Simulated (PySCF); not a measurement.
A species of formula C3H6ClFSi has this rotational fingerprint, computed with PBE0-D3(BJ)/def2-SVP geometry optimisation, gas phase in PySCF:

```
Rotational constants : A = 5031, B = 1019, C = 947.0 MHz
Dipole components    : |μa| = 0.38 D, |μb| = 0.43 D, |μc| = 0.84 D
Inertial defect      : -62.95 u·Å²
κ                    : -0.96
```

Question: Which candidate fits, each taken in the one conformer that was computed?
A. `[CH2:1]=[CH:2][Si@:3]([CH3:4])([F:5])[Cl:6]` with C1–C2–Si3–C4 -57°
B. `[F:1][SiH2:2][CH2:3]/[CH:4]=[CH:5]\[Cl:6]` with F1–Si2–C3–C4 64°, Si2–C3–C4–C5 93°
C. `[CH2:1]=[C:2]([F:3])[SiH2:4][CH2:5][Cl:6]` with C1–C2–Si4–C5 122°, C2–Si4–C5–Cl6 178°
D. `Cl[Si]1(CCC1)F`
E. `[F:1][Si@@H:2]1[CH2:3][CH2:4][C@H:5]1[Cl:6]` with F1–Si2–C3–C4 -138°, Si2–C3–C4–C5 26°, C3–C4–C5–Cl6 -151°, F1–Si2–C5–C4 139°

Answer: B. It is F[SiH2]C/C=C\Cl, a near-prolate asymmetric top, point group C1. The candidates at the same level (rigid rotor, commonest isotopes):

```json
{"SMILES": "C=C[Si@](C)(F)Cl", "A (MHz)": "2377", "B (MHz)": "1874", "C (MHz)": "1536", "μa (D)": "2.14", "μb (D)": "0.13", "μc (D)": "1.54", "Δ (u·Å²)": "-153.32", "point group": "C1", "rotor": "asymmetric top"}
{"SMILES": "F[Si]1(Cl)CCC1", "A (MHz)": "3425", "B (MHz)": "1743", "C (MHz)": "1500", "μa (D)": "2.12", "μb (D)": "1.07", "μc (D)": "0.00", "Δ (u·Å²)": "-100.68", "point group": "Cs", "rotor": "asymmetric top"}
{"SMILES": "F[Si@@H]1CC[C@H]1Cl", "A (MHz)": "3579", "B (MHz)": "1572", "C (MHz)": "1181", "μa (D)": "0.80", "μb (D)": "2.00", "μc (D)": "0.07", "Δ (u·Å²)": "-34.80", "point group": "C1", "rotor": "asymmetric top"}
{"SMILES": "C=C(F)[SiH2]CCl", "A (MHz)": "6179", "B (MHz)": "916.9", "C (MHz)": "855.1", "μa (D)": "1.30", "μb (D)": "0.63", "μc (D)": "0.90", "Δ (u·Å²)": "-41.91", "point group": "C1", "rotor": "near-prolate asymmetric top"}
{"SMILES": "F[SiH2]C/C=C\\Cl", "A (MHz)": "5031", "B (MHz)": "1019", "C (MHz)": "947.0", "μa (D)": "0.38", "μb (D)": "0.43", "μc (D)": "0.84", "Δ (u·Å²)": "-62.95", "point group": "C1", "rotor": "near-prolate asymmetric top"}
```

`C=C[Si@](C)(F)Cl` has B 84 % too high; `F[Si@@H]1CC[C@H]1Cl` has B 54 % too high; `F[Si]1(Cl)CCC1` has B 71 % too high; `C=C(F)[SiH2]CCl` has A 23 % too high. No structure here is proved a minimum.

Cost: 5 timed runs behind this (PBE0-D3(BJ)/def2-SVP geometry optimisation; inputs of 12 atoms) needed 39 s to 2 min of wall time each (median 58 s), on one thread of Arm Neoverse N1 or Arm Neoverse V1. The hosts were shared, so the times are rough.
